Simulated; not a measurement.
The hassium ion Hs0.375+, 107.625 electrons, occupied as [Rn] 5f14 6d(3/2: 4, 5/2: 1.625) 7s2 (fractional occupations, a model configuration). All-electron calculation, Dirac Kohn-Sham, PBE, spin-unpolarised, spherical densities, point nucleus. Program: a radial shooting solver on a logarithmic mesh with Libxc functionals.

Normalised radial functions P(r) = r R(r) (large component), r in bohr:

```
   r/bohr * 6p1/2, o 6p3/2, + 5f7/2 (the largest magnitude, 1.2, reaches the edge; | marks zero, & curves that meet)
 0.000869                             &*
 0.001187                             &*
 0.001622                             &*
 0.002216                             &*
 0.003027                             & *
 0.004168                             +o*
 0.005695                             +o *
  0.00778                             + o *
  0.01063                             + o  *
  0.01452                             +  o *
  0.01984                             +   o*
   0.0271                             +   *o
  0.03702                             |& o
  0.05058                         *   o +
   0.0691                      *  o   |   +
   0.0944                       o*    |       +
    0.129                           o |  *        +
   0.1776                             |     o   *    +
   0.2426                             |    *  o   +
   0.3315                   *       o+|
   0.4528            +   *o           |
   0.6186  +                    o     |   *
   0.8452    +                        |           o         *
    1.155             +               |                      o*
    1.577                      +      |             *    o
    2.155                           + |    *   o
    2.944                            +|* o
    4.022                             &
    5.495                             &
    7.507                             &
```

6p1/2: eigenvalue -74.134 eV, 4 radial nodes at r = 0.0386, 0.117, 0.269, 0.584 bohr, <r> = 1.11 bohr, 90 % of the charge inside 1.59 bohr. 6p3/2: eigenvalue -43.608 eV, 4 radial nodes at r = 0.0509, 0.142, 0.316, 0.686 bohr, <r> = 1.37 bohr, 90 % of the charge inside 1.97 bohr. 5f7/2: eigenvalue -42.962 eV, 1 radial node at r = 0.324 bohr, <r> = 0.815 bohr, 90 % of the charge inside 1.25 bohr.

Time and hardware: the calculation behind this took 0.45 s on one thread (processor not recorded).
